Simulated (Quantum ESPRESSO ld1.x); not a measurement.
All-electron atom: the fermium ion Fm70+ in [Ar] 3d10 4s2 (the NIST ground configuration). Method: scalar-relativistic Kohn-Sham, exchange-only LDA, spin-polarised, spherical densities, point nucleus; computed with ld1.x of Quantum ESPRESSO 7.5.

Unscreened Slater integrals over Kohn-Sham orbitals (eV). They are taken over the spin-up orbitals. Empty in this configuration: 4p.

F0(4s,4s): 97.017
F0(4s,3d): 120.42
G2(4s,3d): 12.433
F0(4s,3p): 118.35
G1(4s,3p): 12.740
F0(4s,3s): 119.30
G0(4s,3s): 9.6908
F0(4s,4p): 94.369
G1(4s,4p): 62.377
F0(3d,3d): 203.82
F2(3d,3d): 104.75
F4(3d,3d): 67.616
F0(3d,3p): 191.14
F2(3d,3p): 91.846
G1(3d,3p): 99.764
G3(3d,3p): 66.269
F0(3d,3s): 195.61
G2(3d,3s): 83.873
F0(3d,4p): 115.97
F2(3d,4p): 34.890
G1(3d,4p): 11.271
G3(3d,4p): 11.555
F0(3p,3p): 184.07
F2(3p,3p): 91.475
F0(3p,3s): 187.42
G1(3p,3s): 122.18
F0(3p,4p): 114.07
F2(3p,4p): 37.018
G0(3p,4p): 10.281
G2(3p,4p): 12.270
F0(3s,3s): 191.39
F0(3s,4p): 114.86
G1(3s,4p): 11.782
F0(4p,4p): 92.057
F2(4p,4p): 47.342

Cost: the run behind this took 0.75 s of wall time on one thread of Intel Xeon at 2.6 GHz. The host was shared with other jobs, which can slow a run.
